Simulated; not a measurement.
Isoelectronic series with 5 electrons, each ion in its NIST ground configuration. Calculated with a radial shooting solver on a logarithmic mesh with Libxc functionals: scalar-relativistic Kohn-Sham, PBEsol, spin-polarised, spherical densities, finite nucleus; open shells are filled with parallel spins first (spin-orbit coupling, left out, can overturn this in heavy ions); Fermi nuclear charge, rms radius of each element as measured or else 0.836 A^(1/3) + 0.57 fm. Total energies (hartree) and orbital eigenvalues (hartree):

\begin{tabular}{lrrrrrr}
ion & configuration & E (hartree) & 2p up & 2s down & 2s up & 1s down \\ \hline
B & [He] 2s2 2p1 & -24.47978 & -0.14606 & -0.31660 & -0.36092 & -6.58610 \\
Al8+ & [He] 2s2 2p1 & -203.80837 & -11.30011 & -12.14913 & -12.35302 & -66.43219 \\
Sc16+ & [He] 2s2 2p1 & -561.54331 & -38.58929 & -40.24292 & -40.60154 & -191.1544 \\
Cu24+ & [He] 2s2 2p1 & -1101.51557 & -82.12826 & -84.95819 & -85.47379 & -382.0430 \\
Rb32+ & [He] 2s2 2p1 & -1829.73979 & -142.1739 & -146.9374 & -147.6138 & -641.2264 \\
Rh40+ & [He] 2s2 2p1 & -2754.71448 & -219.0834 & -227.1070 & -227.9492 & -971.7343 \\
I48+ & [He] 2s2 2p1 & -3887.93319 & -313.3155 & -326.7372 & -327.7519 & -1377.681 \\
Pm56+ & [He] 2s2 2p1 & -5244.6521 & -425.4339 & -447.5350 & -448.7304 & -1864.546 \\
Tm64+ & [He] 2s2 2p1 & -6844.9948 & -556.1149 & -591.7812 & -593.1677 & -2439.571 \\
Ir72+ & [He] 2s2 2p1 & -8715.7749 & -706.1548 & -762.5517 & -764.1417 & -3112.427 \\
At80+ & [He] 2s2 2p1 & -10893.0966 & -876.4822 & -964.0495 & -965.8581 & -3896.145 \\
Np88+ & [He] 2s2 2p1 & -13426.2079 & -1068.171 & -1202.120 & -1204.165 & -4808.478 \\
Md96+ & [He] 2s2 2p1 & -16385.1767 & -1282.459 & -1485.203 & -1487.507 & -5874.673 \\
Mt104+ & [He] 2s2 2p1 & -19871.4712 & -1520.763 & -1825.792 & -1828.381 & -7131.151 \\
\end{tabular}

Cost: 14 timed runs behind this took 0.06 to 0.07 s of wall time each (median 0.07 s), on one thread (processor not recorded).
